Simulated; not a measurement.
All-electron atom: the mercury ion Hg+ in [Xe] 4f14 5d9 6s2 (not the ground configuration). Calculated with a radial shooting solver on a logarithmic mesh with Libxc functionals: scalar-relativistic Kohn-Sham, PBEsol, spin-unpolarised, spherical densities, finite nucleus; Fermi nuclear charge, rms radius 5.4648 fm.

Local quantities along the radius. ELF = 1/(1 + alpha^2) is the electron localisation function; alpha = (tau - tau_W)/tau_unif compares the Pauli kinetic energy density with that of the uniform gas; 4 pi r^2 rho is in e/bohr; r v_xc is r times the local exchange-correlation potential (hartree bohr); s = |grad rho|/(2 (3 pi^2)^(1/3) rho^(4/3)) is the reduced gradient. tau is taken from the large components.

| r (bohr) | ELF | alpha | 4 pi r^2 rho | r v_xc | s |
|---|---|---|---|---|---|
| 0.0006282 | 1.000 | 0.02089 | 5.476 | -0.1007 | 1.167 |
| 0.0008447 | 1.000 | 0.02187 | 8.568 | -0.1137 | 0.9856 |
| 0.001145 | 0.999 | 0.02355 | 13.39 | -0.1330 | 0.8445 |
| 0.001539 | 0.999 | 0.02616 | 20.33 | -0.1585 | 0.7438 |
| 0.002086 | 0.999 | 0.03043 | 30.49 | -0.1922 | 0.6715 |
| 0.002804 | 0.999 | 0.03720 | 43.89 | -0.2327 | 0.6271 |
| 0.003801 | 0.998 | 0.04906 | 61.20 | -0.2818 | 0.6052 |
| 0.00511 | 0.995 | 0.07009 | 80.14 | -0.3354 | 0.6060 |
| 0.00687 | 0.988 | 0.1115 | 97.82 | -0.3914 | 0.6287 |
| 0.009311 | 0.960 | 0.2052 | 109.5 | -0.4453 | 0.6732 |
| 0.01252 | 0.849 | 0.4217 | 110.3 | -0.4870 | 0.7218 |
| 0.01697 | 0.550 | 0.9050 | 102.5 | -0.5158 | 0.7109 |
| 0.02281 | 0.338 | 1.400 | 98.98 | -0.5481 | 0.5325 |
| 0.03091 | 0.445 | 1.118 | 114.5 | -0.6454 | 0.3100 |
| 0.04156 | 0.689 | 0.6712 | 141.7 | -0.7856 | 0.3014 |
| 0.05588 | 0.721 | 0.6226 | 149.0 | -0.8813 | 0.4184 |
| 0.07573 | 0.452 | 1.100 | 125.7 | -0.8993 | 0.4677 |
| 0.1018 | 0.386 | 1.262 | 120.2 | -0.9716 | 0.2548 |
| 0.138 | 0.678 | 0.6893 | 140.1 | -1.174 | 0.2591 |
| 0.1855 | 0.617 | 0.7876 | 115.3 | -1.207 | 0.4649 |
| 0.2514 | 0.281 | 1.598 | 77.86 | -1.125 | 0.3272 |
| 0.338 | 0.615 | 0.7904 | 90.15 | -1.372 | 0.1791 |
| 0.4545 | 0.688 | 0.6730 | 77.81 | -1.455 | 0.4123 |
| 0.616 | 0.375 | 1.291 | 38.74 | -1.251 | 0.5781 |
| 0.8281 | 0.439 | 1.131 | 24.17 | -1.211 | 0.3980 |
| 1.122 | 0.641 | 0.7481 | 17.31 | -1.233 | 0.5061 |
| 1.509 | 0.494 | 1.012 | 9.117 | -1.110 | 0.7192 |
| 2.045 | 0.374 | 1.293 | 3.887 | -0.9476 | 0.9443 |
| 2.75 | 0.367 | 1.314 | 1.408 | -0.7681 | 1.439 |
| 3.697 | 0.296 | 1.542 | 0.3288 | -0.5094 | 2.796 |
| 5.01 | 0.122 | 2.688 | 0.03620 | -0.3558 | 7.141 |
| 6.736 | 0.015 | 8.167 | 0.001563 | -0.1643 | 25.15 |

On this mesh the ELF has minima near r = 0.023, 0.088, 0.25, 0.72 bohr, which separate the shells, and maxima near 0.048 (0.74), 0.16 (0.71), 0.39 (0.71), 1.1 (0.64).

Time and hardware: the run behind this needed 0.13 s of wall time on one thread (processor not recorded).
